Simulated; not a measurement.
Results of a calculation; reference values are marked as such.
Kinetic energies: the exact non-interacting value of the Kohn-Sham orbitals and orbital-free approximations, as 100 (|E| - |E exact|)/|E exact|, negative where the magnitude is too small. Species: Ni16+ [Ne] 3s2; Mg2+ [Ne]; Tl3+ [Xe] 4f14 5d10; Eu [Xe] 4f7 6s2. Code: a radial shooting solver on a logarithmic mesh with Libxc functionals. Model: non-relativistic Kohn-Sham, exchange-only B88, spin-polarised, spherical densities, point nucleus. Every spin shell is full or empty, so the densities are truly spherical. Functionals are evaluated on that one density, not self-consistently.

| functional | Ni16+ | Mg2+ | Tl3+ | Eu |
|---|---|---|---|---|
| exact (hartree) | 1380.84 | 198.833 | 18960.3 | 10423.9 |
| Thomas-Fermi | -6.78 | -7.93 | -4.60 | -5.02 |
| TF + vW | +49.82 | +58.67 | +30.66 | +33.47 |
| TF + vW/9 | -0.50 | -0.53 | -0.68 | -0.74 |
| TF + vW/5 | +4.54 | +5.39 | +2.45 | +2.68 |
| LC94 | +0.21 | +0.08 | +0.02 | -0.01 |
| APBEK | +0.32 | +0.21 | +0.05 | +0.03 |
| Thakkar | -0.10 | -0.03 | -0.78 | -0.73 |
| Pearson | -1.34 | -1.99 | -0.83 | -0.93 |
| LKT | +28.19 | +34.43 | +15.84 | +17.47 |
| PG1 | +22.75 | +28.19 | +12.35 | +13.66 |
| DePristo-Kress | +0.11 | -0.02 | -0.20 | -0.20 |
| Ernzerhof | +0.08 | +0.32 | -0.47 | -0.50 |

Cost: 4 timed runs behind this took 0.17 to 0.44 s of wall time each, on one thread (processor not recorded).
